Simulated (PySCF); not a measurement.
BFH, charge +1, multiplicity 1. Atoms are numbered in the order given.

```xyz
3

B      0.0000     0.0000    -0.6520
F      0.0000     0.0000     0.5658
H      0.0000     0.0000    -1.8323
```
Charge +1, spin multiplicity 1.

Coordinates come from a ωB97X-D3(BJ)/def2-TZVPD optimisation. The multiplicity is an assumed one; other spin states were not compared. The isomer is the one that the SMILES or the coordinates give; other isomers of the formula were not compared.

All values below come from HF/def2-TZVPD run with PySCF.

ESP charges are fitted to the potential on shells at 1.4 to 2.0 van der Waals radii. Atomic charges (e):

```tsv
atom	meta-Löwdin	IAO	ESP fit
B1	0.96	1.01	?
F2	-0.12	-0.17	?
H3	0.17	0.16	?
```

### Question
Complete the blanks. (Estimate from the structure and the level; the computed values follow.)

### Answer

- B1, ESP fit: 0.92
- F2, ESP fit: -0.03
- H3, ESP fit: 0.12
